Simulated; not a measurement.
Values are calculated unless marked as measured or tabulated.
Question: The mean radii <r> (bohr) of the occupied orbitals of an atom or ion are listed with their occupations. Level of theory: Dirac Kohn-Sham, LDA (Slater exchange, Perdew-Wang correlation), spin-unpolarised, spherical densities, point nucleus (a radial shooting solver on a logarithmic mesh with Libxc functionals).

orbital  occ.      <r>
1s1/2       2  0.01321
2s1/2       2  0.05438
2p1/2       2  0.04390
2p3/2       4  0.05424
3s1/2       2   0.1367
3p1/2       2   0.1276
3p3/2       4   0.1440
3d3/2       4   0.1228
5d3/2       1   0.4409

Name the element and its charge. Open shells, if any, fill j = l - 1/2 first.

Answer: Z = 94, plutonium, charge +71: Pu71+ in [Ar] 3d4 5d1. The 1s radius gives Z: for a bare nucleus <r> = (2 gamma + 1)/(2Z) with gamma = sqrt(1 - (Z/c)^2), 0.01306 bohr for Z = 94, and screening makes it slightly larger (0.01321 here). The occupations add up to 23, and the charge is Z minus that.

Timing: the calculation behind this took 0.06 s on one thread (processor not recorded).
